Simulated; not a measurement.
Reactions of C2H10SiSn, SMILES `C[SiH2][SnH2][CH3]`.

Computed with an electronic-structure code on PBE0-D4/def2-TZVP structures; ΔE is electronic, products minus reactants. CCSD(T)/CBS is the MP2 limit (def2-TZVPP, def2-QZVPP) plus CCSD(T) − MP2 in def2-TZVPP, frozen cores. This one scheme is used for every species. Functionals use def2-TZVPP. B3LYP here is the variant with VWN-RPA as its local correlation; programs differ in this. Elements past krypton have def2 core potentials. For Se, Sn outer-core shells are correlated without core-valence functions, which leaves a few kJ/mol of doubt a bond. Scalar relativity is left out up to krypton. One conformer a species, not always the lowest.

```json
{"reaction": "`C[SiH2][SnH2][CH3]` + H₂Se → `[CH3][SnH2][SeH]` + `C[SiH3]`", "ωB97M-V (kcal/mol)": "-14.1", "PBE0-D4 (kcal/mol)": "-12.7", "B3LYP-D4 (kcal/mol)": "-14.0", "CCSD/CBS(def2) (kcal/mol)": "-14.8", "CCSD(T)/CBS(def2) (kcal/mol)": "-14.4"}
{"reaction": "`C[SiH2][SnH2][CH3]` + `C=N` → `C=[N][SnH2][CH3]` + `C[SiH3]`", "ωB97M-V (kcal/mol)": "6.8", "PBE0-D4 (kcal/mol)": "9.3", "B3LYP-D4 (kcal/mol)": "6.6", "CCSD/CBS(def2) (kcal/mol)": "7.1", "CCSD(T)/CBS(def2) (kcal/mol)": "6.9"}
{"reaction": "`C[SiH2][SnH2][CH3]` + `C=CC(F)(F)F` → `C=[CH][SnH2][CH3]` + `C[SiH2]C(F)(F)F`", "ωB97M-V (kcal/mol)": "11.5", "PBE0-D4 (kcal/mol)": "14.4", "B3LYP-D4 (kcal/mol)": "11.8", "CCSD/CBS(def2) (kcal/mol)": "11.9", "CCSD(T)/CBS(def2) (kcal/mol)": "11.6"}
{"reaction": "`C[SiH2][SnH2][CH3]` + H₂ → `[CH3][SnH2][SiH3]` + CH₄", "ωB97M-V (kcal/mol)": "-7.3", "PBE0-D4 (kcal/mol)": "-7.4", "B3LYP-D4 (kcal/mol)": "-7.9", "CCSD/CBS(def2) (kcal/mol)": "-7.9", "CCSD(T)/CBS(def2) (kcal/mol)": "-6.9"}
{"reaction": "`C[SiH2][SnH2][CH3]` + `N[SiH2]F` → `C[SiH2]N[SiH2]F` + `[CH3][SnH3]`", "ωB97M-V (kcal/mol)": "-8.9", "PBE0-D4 (kcal/mol)": "-5.8", "B3LYP-D4 (kcal/mol)": "-7.9", "CCSD/CBS(def2) (kcal/mol)": "-7.7", "CCSD(T)/CBS(def2) (kcal/mol)": "-7.3"}
{"reaction": "`C[SiH2][SnH2][CH3]` + H–F → `[CH3][SnH2][SiH2]F` + CH₄", "ωB97M-V (kcal/mol)": "-30.8", "PBE0-D4 (kcal/mol)": "-28.3", "B3LYP-D4 (kcal/mol)": "-31.7", "CCSD/CBS(def2) (kcal/mol)": "-30.3", "CCSD(T)/CBS(def2) (kcal/mol)": "-29.5"}
{"reaction": "`C[SiH2][SnH2][CH3]` + `[CH3][AlH2]` → `C[SiH2][CH2][AlH2]` + `[CH3][SnH3]`", "ωB97M-V (kcal/mol)": "2.2", "PBE0-D4 (kcal/mol)": "4.1", "B3LYP-D4 (kcal/mol)": "3.8", "CCSD/CBS(def2) (kcal/mol)": "3.8", "CCSD(T)/CBS(def2) (kcal/mol)": "3.8"}
{"reaction": "`C[SiH2][SnH2][CH3]` + HCl → `[CH3][SnH2][SiH2]Cl` + CH₄", "ωB97M-V (kcal/mol)": "-24.2", "PBE0-D4 (kcal/mol)": "-23.8", "B3LYP-D4 (kcal/mol)": "-24.7", "CCSD/CBS(def2) (kcal/mol)": "-24.0", "CCSD(T)/CBS(def2) (kcal/mol)": "-23.8"}
{"reaction": "`C[SiH2][SnH2][CH3]` + `SBCl` → `C[SiH2]BS` + `[CH3][SnH2][Cl]`", "ωB97M-V (kcal/mol)": "4.7", "PBE0-D4 (kcal/mol)": "5.3", "B3LYP-D4 (kcal/mol)": "4.3", "CCSD/CBS(def2) (kcal/mol)": "3.9", "CCSD(T)/CBS(def2) (kcal/mol)": "4.4"}
{"reaction": "`C[SiH2][SnH2][CH3]` → `[CH3][SnH3]` + `C[SiH]`", "ωB97M-V (kcal/mol)": "59.9", "PBE0-D4 (kcal/mol)": "65.4", "B3LYP-D4 (kcal/mol)": "60.8", "CCSD/CBS(def2) (kcal/mol)": "61.8", "CCSD(T)/CBS(def2) (kcal/mol)": "62.9"}
```

Largest T1 diagnostic: 0.014, for `C[SiH2]BS`.

Wall-clock times of runs on species here (2 to 14 atoms): PBE0-D4/def2-TZVPP single point (25 runs), 0.05 to 3.9 s each on 2 to 4 threads, plus one NVIDIA H100 GPU for one of the runs; B97M-V/def2-TZVPP single point (19 runs), 0.15 to 9.5 s each on 2 to 4 threads; wB97M-V/def2-TZVPP single point (25 runs), 0.15 to 16 s each on 2 to 4 threads, plus one NVIDIA H100 GPU for one of the runs; PBE0-D4/def2-TZVP relaxation (25 runs), 0.15 to 69 s each on 2 to 4 threads, plus one NVIDIA H100 GPU for one of the runs; MP2/def2-QZVPP single point (15 runs), 3.7 to 31 s each on 2 to 4 threads, plus one NVIDIA H100 GPU for one of the runs; PBE0-D4/def2-TZVP vibrational analysis (19 runs), 0.15 s to 3.1 min each on 2 to 4 threads. They ran on various AMD EPYC, Arm Neoverse and Intel Xeon processors (where recorded). Some hosts and some GPUs were shared, so the times are rough. The program was a development build.
